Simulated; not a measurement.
Consider the ligand exchange at the Al–C bond: `B[CH]([AlH2])BN` + `C/C=C/N` → `C/C=C\[NH][AlH2]` + `BCBN`.

Computed with an electronic-structure code on PBE0-D4/def2-TZVP structures; ΔE is electronic, products minus reactants. CBS: MP2 limit from def2 TZ/QZ plus the TZ coupled-cluster correction, frozen cores. Double bonds are as drawn, so ΔE can hold a change between cis and trans. Functionals use def2-TZVPP. B3LYP here is the variant with VWN-RPA as its local correlation; programs differ in this. Each species was taken in one conformer, which may not be the lowest.

Q: Is it downhill or uphill in electronic energy at CCSD(T)/CBS, and by how much? (An estimate is asked.)

A: the program gave: Downhill: ΔE = -50.2 kJ/mol.

Q: What do these levels give: PBE0-D4, ωB97M-V, r2SCAN, PBE0, B3LYP, MP2/CBS(def2)? (Best estimate.)

A: the program gave: PBE0-D4 -35.9, ωB97M-V -45.3, r2SCAN -39.8, PBE0 -36.8, B3LYP -58.5, MP2/CBS(def2) -50.6 kJ/mol.

Largest T1 diagnostic among the species: 0.013.

In def2-TZVPP, CCSD(T) changes the Hartree–Fock value by +26.2 kJ/mol (the triples alone add +4.5 kJ/mol) and MP2 changes it by +25.8 kJ/mol.

Wall-clock times of runs on species here (11 to 13 atoms): PBE0-D4/def2-TZVPP single point (4 runs), 2.9 to 5.5 s each; CCSD(T)/def2-TZVPP single point (4 runs), 93 s to 3.9 min each. They ran on 2 to 4 threads of AMD EPYC 7R43 or Arm Neoverse V1. The hosts were shared, so the times are rough. The program was a development build.
